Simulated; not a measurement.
Reactions of CH5BO2S, SMILES `COB(O)S`.

Gas-phase electronic energies from the program, PBE0-D4/def2-TZVP geometries. CCSD(T)/CBS adds triple-zeta CCSD(T) − MP2 to the extrapolated MP2 energy (def2 sets, frozen cores). Small cases extrapolate CCSD(T) itself. DFT in def2-TZVPP. Open shells (•) are unrestricted, without spin–orbit coupling. Spin–orbit coupling would lower the free atoms: a little for B, C, O, S. Elements past krypton have def2 core potentials. For Br, In outer-core shells are correlated without core-valence functions, so the limit isn't a true one: a few kJ/mol of doubt a bond, and 10 to 20 or more in all where bonds break to atoms. Scalar relativity is left out up to krypton. Each species was taken in one conformer, which may not be the lowest.

| reaction | PBE-D4 (kJ/mol) | PBE0-D4 (kJ/mol) | CCSD(T)/CBS(def2) (kJ/mol) |
| --- | --- | --- | --- |
| `COB(O)S` → `[CH2]` (triplet) + `OB(O)S` | 397 | 387 | 389 |
| `COB(O)S` + H–F → `COB(O)F` + H₂S | -69 | -73 | -75 |
| `COB(O)S` + `[CH3][In]([OH])[Cl]` → `C[O][In]([CH3])[Cl]` + `OB(O)S` | 5 | 6 | 7 |
| `COB(O)S` → `OBS` + `C=O` | 226 | 242 | 232 |
| `COB(O)S` + H₂S → `COB(S)S` + H₂O | 51 | 54 | 56 |
| `COB(O)S` + `BNC` → `CNBB(O)S` + CH₃OH | 131 | 138 | 143 |
| `COB(O)S` + HBr → `COB(O)Br` + H₂S | -13 | -14 | -17 |
| `COB(O)S` + H₂S → `OB(S)S` + CH₃OH | 58 | 62 | 68 |
| `COB(O)S` → B• + C• + 5 H• + 2 O• + S• | 4075 | 3987 | 3978 |
| `COB(O)S` + H₂ → `COBO` + H₂S | 44 | 41 | 38 |

Largest T1 diagnostic: 0.015, for `C=O`.

Extrapolated directly: `COB(O)S` + H₂S → `COB(S)S` + H₂O; `COB(O)S` + H₂S → `OB(S)S` + CH₃OH; `COB(O)S` → B• + C• + 5 H• + 2 O• + S•.

Wall times of runs on species here (2 to 13 atoms): PBE0-D4/def2-TZVPP single point (20 runs), 0.05 to 6 s each; PBE0-D4/def2-TZVP vibrational analysis (16 runs), 0.15 s to 4.1 min each. They ran on 2 to 4 threads of various AMD EPYC and Arm Neoverse processors (where recorded). Some hosts were shared, so the times are rough. The program was a development build.
